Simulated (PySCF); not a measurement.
Job file and geometry (Å, from GFN2-xTB) of an NMR shielding run on SMILES BC1=CC(C)=C(Cl)S1, C₅H₆BClS, GIAO PBE0/pcSseg-1 NMR shielding, non-relativistic, gas phase (PySCF 2.14.0, density-fitted response routines); density fitting, a coarse starting grid and PySCF grid level 2 are the driver's defaults:

```
$ OMP_NUM_THREADS=1 python probes_run.py task.json out

{"job": {"kind": "nmr", "xc": "PBE0", "basis": "pcSseg-1"}, "charge": 0, "multiplicity": 1}
B      2.955879    -0.081165    -0.103607
C      1.476908     0.262027    -0.044611
C      0.392256    -0.588757    -0.041429
C     -0.868367     0.028519     0.033954
C     -2.169628    -0.700931     0.041921
C     -0.734349     1.394391     0.086660
Cl    -2.009635     2.530148     0.182651
S      0.907466     1.916303     0.046714
H      3.758016     0.767798    -0.093892
H      3.271027    -1.205221    -0.154839
H      0.509765    -1.657246    -0.091564
H     -2.966435    -0.057622     0.405339
H     -2.101930    -1.581090     0.677449
H     -2.421651    -1.027627    -0.966912
```

**Question.** Write the output of this run.

**Answer.** 
```
coarse grid: 13488 points
cycle   1  E = -1076.6428624155  dE =  1.288e+00  |g| = 4.134e-01  |ddm| = 3.856e+00
cycle   2  E = -1076.5498784871  dE =  9.298e-02  |g| = 7.295e-01  |ddm| = 1.100e+00
cycle   3  E = -1076.6893454243  dE = -1.395e-01  |g| = 1.056e-01  |ddm| = 8.236e-01
cycle   4  E = -1076.6919299977  dE = -2.585e-03  |g| = 4.053e-02  |ddm| = 1.409e-01
cycle   5  E = -1076.6922644835  dE = -3.345e-04  |g| = 1.977e-02  |ddm| = 6.707e-02
cycle   6  E = -1076.6923763857  dE = -1.119e-04  |g| = 4.852e-03  |ddm| = 2.823e-02
cycle   7  E = -1076.6923819723  dE = -5.587e-06  |g| = 1.092e-03  |ddm| = 4.936e-03
final grid: 122976 points
cycle   8  E = -1076.7401628342  dE = -3.242e-05  |g| = 8.720e-03  |ddm| = 3.636e-02
cycle   9  E = -1076.7401376295  dE =  2.520e-05  |g| = 1.272e-02  |ddm| = 2.297e-02
cycle  10  E = -1076.7401805847  dE = -4.296e-05  |g| = 2.177e-03  |ddm| = 1.689e-02
cycle  11  E = -1076.7401818227  dE = -1.238e-06  |g| = 5.594e-04  |ddm| = 2.905e-03
cycle  12  E = -1076.7401818979  dE = -7.517e-08  |g| = 1.577e-04  |ddm| = 6.450e-04
cycle  13  E = -1076.7401819036  dE = -5.752e-09  |g| = 5.931e-05  |ddm| = 2.113e-04
cycle  14  E = -1076.7401819044  dE = -8.276e-10  |g| = 1.981e-05  |ddm| = 7.271e-05
converged SCF energy = -1076.7401819044

GIAO shielding tensors (ppm)
atom      isotropic    diamagn.    paramagn.     s11        s22        s33       span
  0 B       40.460     190.794    -150.334     -8.991     -0.029    130.401    139.392
  1 C       30.499     258.809    -228.310    -51.601      3.499    139.598    191.199
  2 C       32.731     251.865    -219.134    -41.043      9.443    129.793    170.836
  3 C       44.793     259.199    -214.406    -25.883     22.580    137.682    163.564
  4 C      171.656     243.154     -71.498    159.050    167.857    188.062     29.012
  5 C       24.682     259.765    -235.083    -62.599     50.155     86.489    149.088
  6 Cl     735.667    1146.594    -410.927    492.137    796.587    918.278    426.141
  7 S      205.975    1056.158    -850.183     44.426    250.509    322.991    278.565
  8 H       25.203      29.003      -3.800     20.262     26.152     29.194      8.931
  9 H       24.903      29.466      -4.563     20.428     26.322     27.959      7.531
 10 H       23.926      33.655      -9.728     20.906     24.222     26.651      5.745
 11 H       29.026      28.240       0.786     22.898     31.043     33.137     10.239
 12 H       29.262      28.112       1.151     23.896     27.720     36.171     12.274
 13 H       29.325      27.339       1.986     25.422     26.161     36.392     10.970
```

Size and cost of the density-fitted run: 180 basis functions, 88 s wall time (76 s CPU) on 1 thread of an Intel Xeon, shared host; peak memory 0.87 GiB.
